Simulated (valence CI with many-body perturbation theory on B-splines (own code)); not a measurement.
## Questions on Cf⁸³⁺

Method: relativistic CI+MBPT: five valence electrons over a frozen Dirac-Fock core [Ne], a basis of 9 s, 9 p, 8 d, 6 f, 3 g, 1 h functions for each j, with the one-electron correlation potential Σ1, the two-electron term Σ2, the three-electron term Σ3, Breit, model QED; selected CI, second order for the rest (own B-spline code, finite nucleus).

No measured spectrum was set against this ion. As an estimate, large intervals hold to a few tenths of a per cent, small ones and those within an open d or f shell to about a per cent. Among the levels kept, up to 620 cm⁻¹ of a level comes from second order outside the variational space, and about a tenth of that is noise between levels of different J, which matters for small intervals.

Levels are named by their leading jj configuration (3d3/2^4 stands for four electrons in 3d with j = 3/2), which in mixed levels can hold well under half, so a name can repeat and another be missing.

Rates and lifetimes use the calculated energies. Strong lines usually hold to 10 to 20 %, long lifetimes can be off by a factor of two.

(1) What is the ground level?

(2) Where does the other parity begin?

(3) Name the longest-lived excited levels whose lifetime is computed, and their main decay.

(4) How well does LS coupling describe the low levels?

(5) What are the static dipole polarisabilities of the lowest levels?

Results:

(1) (3s^2 3p1/2^2 3p3/2) J=3/2, composition 49 % 3s2 3p3 2P° + 28 % 3s2 3p3 2D° + 23 % 3s2 3p3 4S°, g = 1.315.

(2) At (3s^2 3p1/2^2 3d3/2) J=3/2, 2671.3 × 10³ cm⁻¹.

(3) (3s^2 3p1/2 3p3/2 3d5/2) J=9/2 at 16570 × 10³ cm⁻¹ lives 877 ps, mostly by E2 to (3s^2 3p1/2^2 3d5/2) J=5/2; (3s^2 3p1/2 3p3/2 3d3/2) J=7/2 at 14169 × 10³ cm⁻¹ lives 155 ps, mostly by E1 to (3s^2 3p1/2 3p3/2^2) J=5/2.

(4) Among the lowest 20 levels the leading LS term, summed over configurations, holds 51 % on average. For single configurations the figures are 48 % in LS and 90 % in jj coupling. Terms mix most in the J = 3/2 level at 14115 × 10³ cm⁻¹, where the leading one holds 29 %.

(5) (3s^2 3p1/2^2 3p3/2) J=3/2 0.000586 (tensor 3.5e-05) bohr³, of which the core gives 1.18e-05.

Timing: the calculation behind this took 2.8 min on one thread of Arm Neoverse V1. The host was shared with other jobs.
